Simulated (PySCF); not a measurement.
Isomers of C5H15NSi2, mass 145.074 u with the commonest isotopes. The calculation used PySCF 2.14.0, PBE0-D3(BJ)/def2-SVP geometry optimisation, gas phase. One conformer each, none proved a minimum here; rigid rotors.

**Question.** Order these by rotational constant C, largest first.
A. `[CH3:1]/[CH:2]=[CH:3]\[CH2:4][SiH2:5][SiH2:6][NH:7][CH3:8]` with C2–C3–C4–Si5 -98°, C3–C4–Si5–Si6 64°, C4–Si5–Si6–N7 179°, Si5–Si6–N7–C8 -53°
B. `[CH3:1][NH:2][Si@@H:3]1[CH2:4][CH2:5][C@H:6]([CH3:7])[SiH2:8]1` with C1–N2–Si3–C4 158°, N2–Si3–C4–C5 -83°, Si3–C4–C5–C6 -55°, C4–C5–C6–C7 -179°, C5–C6–Si8–Si3 -26°
C. `[CH3:1][N:2]([CH3:3])[Si@H:4]1[CH2:5][CH2:6][CH2:7][SiH2:8]1` with C1–N2–Si4–C5 50°, N2–Si4–C5–C6 144°, Si4–C5–C6–C7 -53°, C5–C6–C7–Si8 53°, C6–C7–Si8–Si4 -27°
D. `[CH3:1][NH:2][Si@@H:3]1[CH2:4][CH2:5][C@@H:6]([CH3:7])[SiH2:8]1` with C1–N2–Si3–C4 163°, N2–Si3–C4–C5 -141°, Si3–C4–C5–C6 52°, C4–C5–C6–C7 178°, C5–C6–Si8–Si3 28°
E. `[CH3:1][CH2:2]/[CH:3]=[CH:4]/[SiH2:5][NH:6][SiH2:7][CH3:8]` with C1–C2–C3–C4 -121°, C3–C4–Si5–N6 -120°, C4–Si5–N6–Si7 -125°, Si5–N6–Si7–C8 -113°
F. `[CH3:1][SiH2:2]/[CH:3]=[CH:4]/[SiH2:5][N:6]([CH3:7])[CH3:8]` with C1–Si2–C3–C4 -119°, C3–C4–Si5–N6 123°, C4–Si5–N6–C7 150°
G. `[CH3:1][CH2:2][CH2:3][N:4]1[SiH2:5][CH2:6][CH2:7][SiH2:8]1` with C1–C2–C3–N4 179°, C2–C3–N4–Si5 86°, C3–N4–Si5–C6 170°, N4–Si5–C6–C7 31°, Si5–C6–C7–Si8 -37°, C6–C7–Si8–N4 28°

**Answer.** B (793.9 MHz), C (755.9 MHz), D (705.8 MHz), G (680.1 MHz), A (572.3 MHz), F (425.6 MHz), E (386.0 MHz).

**Question.** Order these by radius of gyration √(Σ m r²/M), largest first.
A. `[CH3:1][CH2:2][CH2:3][N:4]1[SiH2:5][CH2:6][CH2:7][SiH2:8]1` with C1–C2–C3–N4 179°, C2–C3–N4–Si5 86°, C3–N4–Si5–C6 170°, N4–Si5–C6–C7 31°, Si5–C6–C7–Si8 -37°, C6–C7–Si8–N4 28°
B. `[CH3:1][SiH2:2]/[CH:3]=[CH:4]/[SiH2:5][N:6]([CH3:7])[CH3:8]` with C1–Si2–C3–C4 -119°, C3–C4–Si5–N6 123°, C4–Si5–N6–C7 150°
C. `[CH3:1][CH2:2]/[CH:3]=[CH:4]/[SiH2:5][NH:6][SiH2:7][CH3:8]` with C1–C2–C3–C4 -121°, C3–C4–Si5–N6 -120°, C4–Si5–N6–Si7 -125°, Si5–N6–Si7–C8 -113°
D. `[CH3:1][NH:2][Si@@H:3]1[CH2:4][CH2:5][C@H:6]([CH3:7])[SiH2:8]1` with C1–N2–Si3–C4 158°, N2–Si3–C4–C5 -83°, Si3–C4–C5–C6 -55°, C4–C5–C6–C7 -179°, C5–C6–Si8–Si3 -26°
E. `[CH3:1][NH:2][Si@@H:3]1[CH2:4][CH2:5][C@@H:6]([CH3:7])[SiH2:8]1` with C1–N2–Si3–C4 163°, N2–Si3–C4–C5 -141°, Si3–C4–C5–C6 52°, C4–C5–C6–C7 178°, C5–C6–Si8–Si3 28°
F. `[CH3:1]/[CH:2]=[CH:3]\[CH2:4][SiH2:5][SiH2:6][NH:7][CH3:8]` with C2–C3–C4–Si5 -98°, C3–C4–Si5–Si6 64°, C4–Si5–Si6–N7 179°, Si5–Si6–N7–C8 -53°

**Answer.** C (3.053 Å), B (2.891 Å), F (2.516 Å), A (2.312 Å), E (2.280 Å), D (2.211 Å).

**Question.** Order these by dipole moment, smallest first.
A. `[CH3:1]/[CH:2]=[CH:3]\[CH2:4][SiH2:5][SiH2:6][NH:7][CH3:8]` with C2–C3–C4–Si5 -98°, C3–C4–Si5–Si6 64°, C4–Si5–Si6–N7 179°, Si5–Si6–N7–C8 -53°
B. `[CH3:1][CH2:2][CH2:3][N:4]1[SiH2:5][CH2:6][CH2:7][SiH2:8]1` with C1–C2–C3–N4 179°, C2–C3–N4–Si5 86°, C3–N4–Si5–C6 170°, N4–Si5–C6–C7 31°, Si5–C6–C7–Si8 -37°, C6–C7–Si8–N4 28°
C. `[CH3:1][NH:2][Si@@H:3]1[CH2:4][CH2:5][C@H:6]([CH3:7])[SiH2:8]1` with C1–N2–Si3–C4 158°, N2–Si3–C4–C5 -83°, Si3–C4–C5–C6 -55°, C4–C5–C6–C7 -179°, C5–C6–Si8–Si3 -26°
D. `[CH3:1][NH:2][Si@@H:3]1[CH2:4][CH2:5][C@@H:6]([CH3:7])[SiH2:8]1` with C1–N2–Si3–C4 163°, N2–Si3–C4–C5 -141°, Si3–C4–C5–C6 52°, C4–C5–C6–C7 178°, C5–C6–Si8–Si3 28°
E. `[CH3:1][N:2]([CH3:3])[Si@H:4]1[CH2:5][CH2:6][CH2:7][SiH2:8]1` with C1–N2–Si4–C5 50°, N2–Si4–C5–C6 144°, Si4–C5–C6–C7 -53°, C5–C6–C7–Si8 53°, C6–C7–Si8–Si4 -27°
F. `[CH3:1][CH2:2]/[CH:3]=[CH:4]/[SiH2:5][NH:6][SiH2:7][CH3:8]` with C1–C2–C3–C4 -121°, C3–C4–Si5–N6 -120°, C4–Si5–N6–Si7 -125°, Si5–N6–Si7–C8 -113°

**Answer.** B (0.21 D), A (0.88 D), E (1.06 D), C (1.27 D), D (1.42 D), F (1.66 D).

```csv
SMILES,point group,Ia (u·Å²),Ib (u·Å²),Ic (u·Å²),κ,μa (D),μb (D),μc (D)
CC/C=C/[SiH2]N[SiH2]C,C1,120.07,1275.54,1309.23,-0.99,1.04,1.20,0.48
CCCN1[SiH2]CC[SiH2]1,C1,194.90,613.25,743.07,-0.85,0.16,0.00,0.14
C/C=C\C[SiH2][SiH2]NC,C1,217.62,735.53,883.14,-0.87,0.69,0.52,0.19
CN[Si@@H]1CC[C@H](C)[SiH2]1,C1,229.47,552.63,636.56,-0.83,0.55,0.87,0.74
CN(C)[Si@H]1CCC[SiH2]1,C1,221.72,521.92,668.56,-0.72,0.46,0.76,0.58
C[SiH2]/C=C/[SiH2]N(C)C,C1,124.42,1112.47,1187.43,-0.98,0.05,0.08,0.07
CN[Si@@H]1CC[C@@H](C)[SiH2]1,C1,196.40,595.78,716.07,-0.85,0.72,0.90,0.83
CN(C)[C@H]1CC[SiH2][SiH2]1,C1,201.68,568.10,660.45,-0.86,0.71,1.22,0.08
```

Run times: 8 timed runs behind this (PBE0-D3(BJ)/def2-SVP geometry optimisation; inputs of 23 atoms) took 96 s to 19 min of wall time each (median 4.2 min), on one thread of various Arm Neoverse and Intel Xeon processors. The hosts were shared with other jobs, which can slow a run.
